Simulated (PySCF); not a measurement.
Predicted microwave data (PBE0/pcSseg-1 in PySCF (dipole) on a GFN2-xTB geometry, gas phase) for one isomer of C11H12:

- Rotational constants: A = 2814, B = 592.3, C = 572.1 MHz
- Dipole components: |μa| = 1.58 D, |μb| = 0.06 D, |μc| = 0.03 D
- Inertial defect: -149.48 u·Å²
- κ: -0.98

Question: Which candidate fits, each taken in the one conformer that was computed?
A. `C=CC#C/C=C\C#CC(C)C`
B. `[CH2:1]=[CH:2][CH2:3]/[CH:4]=[CH:5]\[c:6]1[cH:7][cH:8][cH:9][cH:10][cH:11]1` with C1–C2–C3–C4 -120°, C2–C3–C4–C5 -113°, C4–C5–C6–C7 48°
C. `[CH2:1]=[CH:2][c:3]1[cH:4][cH:5][cH:6][c:7]2[c:8]1[C@@H:9]([CH3:10])[CH2:11]2` with C1–C2–C3–C4 16°
D. `[CH2:1]=[CH:2]/[CH:3]=[CH:4]/[CH2:5][c:6]1[cH:7][cH:8][cH:9][cH:10][cH:11]1` with C1–C2–C3–C4 179°, C3–C4–C5–C6 -120°, C4–C5–C6–C7 -96°
E. `[CH2:1]=[CH:2][C@@H:3]([CH3:4])[c:5]1[cH:6][cH:7][cH:8][c:9]2[c:10]1[CH2:11]2` with C1–C2–C3–C4 120°, C2–C3–C5–C6 153°
F. `C#CC#C[C@@H]1C[C@@H]2CC[C@H]1C2`

Answer: F. It is C#CC#C[C@@H]1C[C@@H]2CC[C@H]1C2, a near-prolate asymmetric top, point group C1. The candidates at the same level (rigid rotor, commonest isotopes):

```json
{"SMILES": "C=C/C=C/Cc1ccccc1", "A (MHz)": "2857", "B (MHz)": "471.7", "C (MHz)": "444.0", "μa (D)": "0.23", "μb (D)": "0.17", "μc (D)": "0.05", "Δ (u·Å²)": "-109.91", "point group": "C1", "rotor": "near-prolate asymmetric top"}
{"SMILES": "C=C[C@@H](C)c1cccc2c1C2", "A (MHz)": "1936", "B (MHz)": "805.7", "C (MHz)": "679.4", "μa (D)": "0.18", "μb (D)": "0.19", "μc (D)": "0.23", "Δ (u·Å²)": "-144.48", "point group": "C1", "rotor": "asymmetric top"}
{"SMILES": "C#CC#C[C@@H]1C[C@@H]2CC[C@H]1C2", "A (MHz)": "2814", "B (MHz)": "592.3", "C (MHz)": "572.1", "μa (D)": "1.58", "μb (D)": "0.06", "μc (D)": "0.03", "Δ (u·Å²)": "-149.48", "point group": "C1", "rotor": "near-prolate asymmetric top"}
{"SMILES": "C=Cc1cccc2c1[C@@H](C)C2", "A (MHz)": "1496", "B (MHz)": "1113", "C (MHz)": "669.3", "μa (D)": "0.51", "μb (D)": "0.36", "μc (D)": "0.00", "Δ (u·Å²)": "-36.58", "point group": "C1", "rotor": "asymmetric top"}
{"SMILES": "C=CC#C/C=C\\C#CC(C)C", "A (MHz)": "1236", "B (MHz)": "667.2", "C (MHz)": "453.2", "μa (D)": "0.71", "μb (D)": "0.87", "μc (D)": "0.03", "Δ (u·Å²)": "-51.40", "point group": "C1", "rotor": "asymmetric top"}
{"SMILES": "C=CC/C=C\\c1ccccc1", "A (MHz)": "2656", "B (MHz)": "570.9", "C (MHz)": "494.0", "μa (D)": "0.13", "μb (D)": "0.03", "μc (D)": "0.21", "Δ (u·Å²)": "-52.40", "point group": "C1", "rotor": "near-prolate asymmetric top"}
```

`C=Cc1cccc2c1[C@@H](C)C2` has B 88 % too high; `C=CC/C=C\c1ccccc1` has C 14 % too low; `C=CC#C/C=C\C#CC(C)C` has A 56 % too low; `C=C/C=C/Cc1ccccc1` has C 22 % too low; `C=C[C@@H](C)c1cccc2c1C2` has B 36 % too high. No structure here is proved a minimum.

Run times: 6 timed runs behind this (PBE0/pcSseg-1 NMR shielding; inputs of 23 atoms) took 42 s to 3.3 min of wall time each (median 61 s), on one thread of Arm Neoverse V2 or Intel Xeon at 2.5 GHz (where recorded). Some hosts were shared, so the times are rough.
